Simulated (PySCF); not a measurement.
PySCF input file for Ga(H)2(Cl)(NH3) (ClGaH5N), SMILES N.[Cl][GaH2] (of its parts, which are bonded in the computed structure), neutral, multiplicity 1, PBE0-D3(BJ)/def2-SVP. 

```python
import numpy as np
from pyscf import gto, scf, dft
from pyscf.geomopt import geometric_solver

mol = gto.M(
    atom='''
    Ga   -0.37613634   -0.39084093    0.29885803
    H     0.19030963   -1.41758053    1.31405326
    H    -1.85573133   -0.55609874   -0.13624184
    Cl    0.41035165    1.53483265    0.33382063
    N     0.58502112   -1.16633873   -1.52079088
    H     0.30498730   -0.60471601   -2.32498155
    H     0.35078622   -2.13836073   -1.71480046
    H     1.59874854   -1.09495913   -1.43204297
    ''',
    basis='def2-SVP',
    charge=0,
    spin=0,
    max_memory=1600,
    verbose=3,
)
mf = dft.RKS(mol, xc='pbe0').density_fit(auxbasis='def2-universal-jkfit')
mf.disp = 'd3bj'
mf.grids.level = 3
mf.conv_tol = 1e-9
mf.max_cycle = 100
mf.kernel()
grad = mf.nuc_grad_method()
grad.grid_response = mol.nao <= 150
conv, mol_eq = geometric_solver.kernel(grad, convergence_set='GAU_TIGHT', maxsteps=100)
print(mol_eq.tostring(format='xyz'))
mf.reset(mol_eq)
mf.kernel()
```

It prints:

```
[...]
   H   0.020413  -1.650272   1.288717    0.003066  0.005671  0.003037
   H  -1.896653  -0.257893  -0.195610    0.002348  0.004170  0.004685
  Cl   0.806221   1.309043   0.415872    0.007353  0.001757 -0.006359
   N   0.534131  -1.132225  -1.519636   -0.003451 -0.003024 -0.000162
   H  -0.083120  -1.181970  -2.329832   -0.006078 -0.005416  0.001968
   H   1.046983  -2.010875  -1.449977   -0.003806 -0.003132  0.001227
   H   1.208033  -0.378412  -1.675354   -0.003053 -0.004496 -0.005712
converged SCF energy = -2441.98735194084
--------------- DFRKS_Scanner gradients ---------------
         x                y                z
0 Ga     0.0000032905    -0.0000496837    -0.0000293395
1 H     0.0000129102     0.0000051725    -0.0000004643
2 H     0.0000046461     0.0000248881     0.0000038890
3 Cl     0.0000122233     0.0000299906    -0.0000017552
4 N    -0.0000415802    -0.0000481710    -0.0000136786
5 H     0.0000226009     0.0000041825    -0.0000118532
6 H    -0.0000033076     0.0000012571     0.0000078130
7 H    -0.0000107833     0.0000323639     0.0000453888
----------------------------------------------
cycle 39: E = -2441.98735194  dE = -6.24053e-07  norm(grad) = 0.00011595
Step   38 : Displace = 1.128e-03/1.672e-03 (rms/max) Trust = 3.000e-01 (=) Grad = 4.099e-05/6.509e-05 (rms/max) E (change) = -2441.9873519408 (-6.241e-07) Quality = 1.270
Hessian Eigenvalues: 3.15182e-04 4.16662e-04 2.58559e-02 ... 4.42481e-01 4.43370e-01 4.45100e-01

Geometry optimization cycle 40
Cartesian coordinates (Angstrom)
 Atom        New coordinates             dX        dY        dZ
  Ga  -0.428011  -0.531624   0.283679   -0.000341 -0.000165 -0.000015
   H   0.019076  -1.651163   1.288383   -0.001337 -0.000890 -0.000334
   H  -1.896857  -0.259034  -0.196749   -0.000204 -0.001141 -0.001139
  Cl   0.805257   1.308769   0.417957   -0.000964 -0.000274  0.002085
   N   0.534788  -1.131606  -1.519661    0.000657  0.000619 -0.000025
   H  -0.082572  -1.182494  -2.329712    0.000548 -0.000524  0.000121
   H   1.048732  -2.009608  -1.449789    0.001749  0.001266  0.000188
   H   1.207924  -0.377303  -1.676234   -0.000109  0.001110 -0.000881
converged SCF energy = -2441.98735209512
--------------- DFRKS_Scanner gradients ---------------
         x                y                z
0 Ga     0.0000326242     0.0000285470    -0.0000068527
1 H    -0.0000032665    -0.0000019615     0.0000007163
2 H    -0.0000034402    -0.0000020048     0.0000040758
3 Cl    -0.0000046384    -0.0000089566     0.0000001368
4 N    -0.0000537516    -0.0000523964    -0.0000035038
5 H     0.0000267693     0.0000114679    -0.0000170408
6 H     0.0000098822     0.0000088934    -0.0000002937
7 H    -0.0000041790     0.0000164109     0.0000227619
----------------------------------------------
cycle 40: E = -2441.9873521  dE = -1.54281e-07  norm(grad) = 9.92099e-05
Step   39 : Displace = 9.646e-04/1.601e-03 (rms/max) Trust = 3.000e-01 (=) Grad = 3.508e-05/7.515e-05 (rms/max) E (change) = -2441.9873520951 (-1.543e-07) Quality = 1.303
Hessian Eigenvalues: 3.08176e-04 4.18280e-04 2.48430e-02 ... 4.42281e-01 4.43235e-01 4.45071e-01

Geometry optimization cycle 41
Cartesian coordinates (Angstrom)
 Atom        New coordinates             dX        dY        dZ
  Ga  -0.427960  -0.531479   0.283795    0.000051  0.000145  0.000115
   H   0.018749  -1.651233   1.288431   -0.000327 -0.000071  0.000048
   H  -1.896712  -0.259072  -0.197069    0.000146 -0.000038 -0.000320
  Cl   0.805295   1.308776   0.418541    0.000038  0.000007  0.000584
   N   0.534935  -1.131490  -1.519661    0.000147  0.000116 -0.000001
   H  -0.082990  -1.183489  -2.329218   -0.000418 -0.000996  0.000494
   H   1.049500  -2.009111  -1.449499    0.000769  0.000498  0.000290
   H   1.207519  -0.376964  -1.677445   -0.000405  0.000338 -0.001210
converged SCF energy = -2441.98735216159
--------------- DFRKS_Scanner gradients ---------------
         x                y                z
0 Ga     0.0000217366     0.0000434405     0.0000093422
1 H    -0.0000064485    -0.0000034018     0.0000003936
2 H    -0.0000043248    -0.0000087513     0.0000029363
3 Cl    -0.0000058984    -0.0000179462    -0.0000005064
4 N    -0.0000372294    -0.0000380857    -0.0000011796
5 H     0.0000211121     0.0000098403    -0.0000128580
6 H     0.0000106159     0.0000093558    -0.0000049036
7 H     0.0000004364     0.0000055483     0.0000067755
----------------------------------------------
cycle 41: E = -2441.98735216  dE = -6.64681e-08  norm(grad) = 8.25115e-05
Step   40 : Displace = 7.472e-04/1.240e-03 (rms/max) Trust = 3.000e-01 (=) Grad = 2.917e-05/5.327e-05 (rms/max) E (change) = -2441.9873521616 (-6.647e-08) Quality = 1.435
Hessian Eigenvalues: 2.97460e-04 4.12963e-04 2.24113e-02 ... 4.42050e-01 4.43097e-01 4.45107e-01

Geometry optimization cycle 42
Cartesian coordinates (Angstrom)
 Atom        New coordinates             dX        dY        dZ
  Ga  -0.427778  -0.531318   0.283896    0.000183  0.000161  0.000101
   H   0.018792  -1.651125   1.288523    0.000042  0.000108  0.000092
   H  -1.896431  -0.258743  -0.197174    0.000281  0.000329 -0.000105
  Cl   0.805588   1.308871   0.418699    0.000293  0.000095  0.000158
   N   0.534929  -1.131505  -1.519651   -0.000006 -0.000015  0.000011
   H  -0.083735  -1.184730  -2.328572   -0.000745 -0.001241  0.000646
   H   1.050058  -2.008771  -1.449100    0.000557  0.000340  0.000399
   H   1.206913  -0.376741  -1.678746   -0.000606  0.000223 -0.001302
converged SCF energy = -2441.98735220187
--------------- DFRKS_Scanner gradients ---------------
         x                y                z
0 Ga    -0.0000024574     0.0000257957     0.0000167150
1 H    -0.0000038990    -0.0000020573    -0.0000009481
2 H    -0.0000013881    -0.0000056721     0.0000007260
3 Cl    -0.0000002318    -0.0000109195    -0.0000011186
4 N    -0.0000089079    -0.0000113649     0.0000016100
5 H     0.0000046189     0.0000034358    -0.0000095905
6 H     0.0000078130    -0.0000006084    -0.0000047663
7 H     0.0000044523     0.0000013907    -0.0000026275
----------------------------------------------
cycle 42: E = -2441.9873522  dE = -4.02852e-08  norm(grad) = 3.96908e-05
Step   41 : Displace = 7.464e-04/1.172e-03 (rms/max) Trust = 3.000e-01 (=) Grad = 1.403e-05/3.084e-05 (rms/max) E (change) = -2441.9873522019 (-4.029e-08) Quality = 1.300
Hessian Eigenvalues: 2.95189e-04 4.01108e-04 2.04922e-02 ... 4.42051e-01 4.43102e-01 4.47306e-01

Geometry optimization cycle 43
Cartesian coordinates (Angstrom)
 Atom        New coordinates             dX        dY        dZ
  Ga  -0.427426  -0.531040   0.283974    0.000352  0.000278  0.000078
   H   0.019251  -1.650677   1.288738    0.000459  0.000449  0.000215
   H  -1.896126  -0.258222  -0.196819    0.000305  0.000521  0.000355
  Cl   0.806180   1.309077   0.418140    0.000592  0.000206 -0.000559
   N   0.534649  -1.131744  -1.519647   -0.000281 -0.000239  0.000003
   H  -0.084510  -1.185579  -2.328141   -0.000775 -0.000848  0.000431
   H   1.049903  -2.008905  -1.448827   -0.000154 -0.000134  0.000273
   H   1.206417  -0.376973  -1.679543   -0.000497 -0.000233 -0.000797
converged SCF energy = -2441.98735221196
--------------- DFRKS_Scanner gradients ---------------
         x                y                z
0 Ga    -0.0000077533     0.0000062246     0.0000076342
1 H    -0.0000016314    -0.0000007344    -0.0000006527
2 H    -0.0000000060    -0.0000006240    -0.0000001564
3 Cl     0.0000028556    -0.0000026289    -0.0000000912
4 N     0.0000060577    -0.0000000138    -0.0000035045
5 H     0.0000038795     0.0000000140     0.0000020349
6 H    -0.0000015355     0.0000038437    -0.0000033322
7 H    -0.0000018667    -0.0000060813    -0.0000019320
----------------------------------------------
cycle 43: E = -2441.98735221  dE = -1.00854e-08  norm(grad) = 1.78005e-05
Step   42 : Displace = 3.021e-04/4.779e-04 (rms/max) Trust = 3.000e-01 (=) Grad = 6.293e-06/1.254e-05 (rms/max) E (change) = -2441.9873522120 (-1.009e-08) Quality = 1.263
Hessian Eigenvalues: 2.99033e-04 3.91320e-04 2.01601e-02 ... 4.42191e-01 4.43120e-01 4.61830e-01

Geometry optimization cycle 44
Cartesian coordinates (Angstrom)
 Atom        New coordinates             dX        dY        dZ
  Ga  -0.427247  -0.530936   0.284002    0.000179  0.000104  0.000028
   H   0.019547  -1.650460   1.288839    0.000297  0.000217  0.000100
   H  -1.895999  -0.258059  -0.196608    0.000127  0.000163  0.000211
  Cl   0.806382   1.309208   0.417806    0.000202  0.000131 -0.000334
   N   0.534498  -1.131861  -1.519647   -0.000150 -0.000117  0.000000
   H  -0.084829  -1.185817  -2.328009   -0.000319 -0.000239  0.000132
   H   1.049740  -2.009029  -1.448752   -0.000163 -0.000124  0.000075
   H   1.206243  -0.377108  -1.679756   -0.000173 -0.000135 -0.000213
converged SCF energy = -2441.98735221471
--------------- DFRKS_Scanner gradients ---------------
         x                y                z
0 Ga    -0.0000036576     0.0000002148     0.0000027595
1 H    -0.0000011123    -0.0000005514    -0.0000007125
2 H     0.0000003569     0.0000018012    -0.0000011189
3 Cl     0.0000019378    -0.0000006147     0.0000003194
4 N     0.0000036309     0.0000028047     0.0000004029
5 H    -0.0000020585    -0.0000008713    -0.0000012416
6 H    -0.0000002117    -0.0000025698    -0.0000002594
7 H     0.0000011145    -0.0000002135    -0.0000001492
----------------------------------------------
cycle 44: E = -2441.98735221  dE = -2.7544e-09  norm(grad) = 8.22938e-06
Step   43 : Displace = 5.269e-05/7.888e-05 (rms/max) Trust = 3.000e-01 (=) Grad = 2.910e-06/4.606e-06 (rms/max) E (change) = -2441.9873522147 (-2.754e-09) Quality = 1.532
Hessian Eigenvalues: 2.98839e-04 3.59265e-04 1.58572e-02 ... 4.41977e-01 4.43132e-01 5.04612e-01

Geometry optimization cycle 45
Cartesian coordinates (Angstrom)
 Atom        New coordinates             dX        dY        dZ
  Ga  -0.426991  -0.530760   0.284063    0.000256  0.000176  0.000061
   H   0.019996  -1.650093   1.289030    0.000448  0.000367  0.000191
   H  -1.895850  -0.257888  -0.196233    0.000149  0.000171  0.000374
  Cl   0.806690   1.309406   0.417269    0.000308  0.000197 -0.000536
   N   0.534269  -1.132040  -1.519656   -0.000229 -0.000179 -0.000008
   H  -0.085260  -1.186112  -2.327849   -0.000431 -0.000295  0.000159
   H   1.049468  -2.009224  -1.448696   -0.000272 -0.000195  0.000056
   H   1.206015  -0.377350  -1.680054   -0.000228 -0.000242 -0.000297
converged SCF energy = -2441.98735221632
--------------- DFRKS_Scanner gradients ---------------
         x                y                z
0 Ga     0.0000011697    -0.0000052701    -0.0000043350
1 H    -0.0000011121    -0.0000004459     0.0000002479
2 H    -0.0000000922     0.0000032713    -0.0000012982
3 Cl     0.0000019061     0.0000018646     0.0000011911
4 N     0.0000012636     0.0000021885    -0.0000003350
5 H    -0.0000007205    -0.0000005586     0.0000020911
6 H    -0.0000023079    -0.0000006428     0.0000012954
7 H    -0.0000001067    -0.0000004070     0.0000011428
----------------------------------------------
cycle 45: E = -2441.98735222  dE = -1.60571e-09  norm(grad) = 9.5372e-06
Step   44 : Displace = 3.315e-05/5.276e-05 (rms/max) Trust = 3.000e-01 (=) Grad = 3.372e-06/6.923e-06 (rms/max) E (change) = -2441.9873522163 (-1.606e-09) Quality = 1.281
Hessian Eigenvalues: 2.98839e-04 3.59265e-04 1.58572e-02 ... 4.41977e-01 4.43132e-01 5.04612e-01
Converged! =D

8
XYZ from PySCF
Ga         -0.42699082       -0.53075995        0.28406324
H           0.01999555       -1.65009332        1.28903004
H          -1.89584977       -0.25788816       -0.19623337
Cl          0.80668988        1.30940574        0.41726946
N           0.53426867       -1.13203966       -1.51965557
H          -0.08525989       -1.18611215       -2.32784950
H           1.04946836       -2.00922432       -1.44869622
H           1.20601480       -0.37735033       -1.68005387
converged SCF energy = -2441.9873522164
```

The run converged.

Cost: very roughly 4 core-minutes.
